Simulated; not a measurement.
Reactions of C2H7BOSe (`COB(C)[SeH]`).

Calculated with an electronic-structure code (gas phase, PBE0-D4/def2-TZVP geometries, no zero-point term in ΔE). CBS: MP2 limit from def2 TZ/QZ plus the TZ coupled-cluster correction, frozen cores. This one scheme is used for every species. Functionals use def2-TZVPP. B3LYP here is the variant with VWN-RPA as its local correlation; programs differ in this. Open shells (•) are unrestricted, without spin–orbit coupling. Elements past krypton have def2 core potentials. For In, Se outer-core shells are correlated without core-valence functions, which leaves a few kJ/mol of doubt a bond. Scalar relativity is left out up to krypton. Each species was taken in one conformer, which may not be the lowest.

```csv
reaction,CCSD(T)/CBS(def2) (kcal/mol)
`COB(C)[SeH]` + H–F → `CB(F)[SeH]` + CH₃OH,1.1
`COB(C)[SeH]` + `CC(=N)Cl` → `C/N=C(/C)Cl` + `CB(O)[SeH]`,-6.3
`COB(C)[SeH]` + `BBCl` → `ClBB[SeH]` + `CBOC`,-6.5
`COB(C)[SeH]` + `[F][InH2]` → `CB(F)[SeH]` + `C[O][InH2]`,?
`COB(C)[SeH]` + BH₃ → `BB(C)OC` + H₂Se,23.0
`COB(C)[SeH]` → `B[Se]C(C)O`,?
`COB(C)[SeH]` + H₂Se → `CB([SeH])[SeH]` + CH₃OH,14.1
`COB(C)[SeH]` → `C[B][SeH]`• + `C[O]`•,140.4
`COB(C)[SeH]` + HCl → `CB(Cl)[SeH]` + CH₃OH,?
`COB(C)[SeH]` + H₂O → `COB(C)O` + H₂Se,-13.2
```

**Question.** Fill in the missing values. (Estimate.)

**Answer.** Computed: `COB(C)[SeH]` + `[F][InH2]` → `CB(F)[SeH]` + `C[O][InH2]`: +9.7 kcal/mol; `COB(C)[SeH]` → `B[Se]C(C)O`: +45.0 kcal/mol; `COB(C)[SeH]` + HCl → `CB(Cl)[SeH]` + CH₃OH: +11.0 kcal/mol.

Largest T1 diagnostic: 0.019, for `C[O]`•.

Wall-clock times of runs on species here (2 to 13 atoms): PBE0-D4/def2-TZVPP single point (23 runs), 0.15 to 6.5 s each; PBE0-D4/def2-TZVP vibrational analysis (19 runs), 0.8 s to 4.1 min each. They ran on 2 to 4 threads of various AMD EPYC and Arm Neoverse processors (where recorded). Some hosts were shared, so the times are rough. The program was a development build.
